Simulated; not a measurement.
Exchange energies: the exact (Fock) value of the Kohn-Sham orbitals and density-functional approximations, as 100 (|E| - |E exact|)/|E exact|, negative where the magnitude is too small. Species: Rn [Rn]; Hf26+ [Kr] 4d10; Bh [Rn] 5f14 6d5 7s2; Rb [Kr] 5s1; Li2+ 1s1. Method: non-relativistic Kohn-Sham, exchange-only LDA, spin-polarised, spherical densities, point nucleus; computed with a radial shooting solver on a logarithmic mesh with Libxc functionals. Every spin shell is full or empty, so the densities are truly spherical. Functionals are evaluated on that one density, not self-consistently.

\begin{tabular}{lrrrrr}
functional & Rn & Hf26+ & Bh & Rb & Li2+ \\ \hline
exact (hartree) & -387.178 & -256.977 & -552.857 & -97.6816 & -0.919879 \\
LDA & -3.71 & -4.52 & -3.32 & -5.46 & -14.17 \\
RPBE & -0.26 & -0.26 & -0.24 & -0.16 & -0.28 \\
PW91 & +0.01 & -0.06 & +0.03 & +0.03 & -1.67 \\
SOGGA & -1.79 & -2.15 & -1.60 & -2.51 & -6.46 \\
B86b & -0.04 & -0.06 & -0.02 & +0.07 & -1.02 \\
revTPSS & -0.93 & -0.96 & -0.88 & -0.81 & +0.05 \\
r2SCAN & -0.22 & -0.18 & -0.25 & -0.02 & +0.06 \\
MS2 & -0.70 & -0.67 & -0.68 & -0.44 & +0.09 \\
Tao-Mo & -0.87 & -0.87 & -0.82 & -0.67 & +0.09 \\
TASK & -1.79 & -1.97 & -1.62 & -2.41 & +0.06 \\
\end{tabular}

Timing: 5 timed runs behind this needed 0.04 to 0.34 s of wall time each (median 0.19 s), on one thread (processor not recorded).
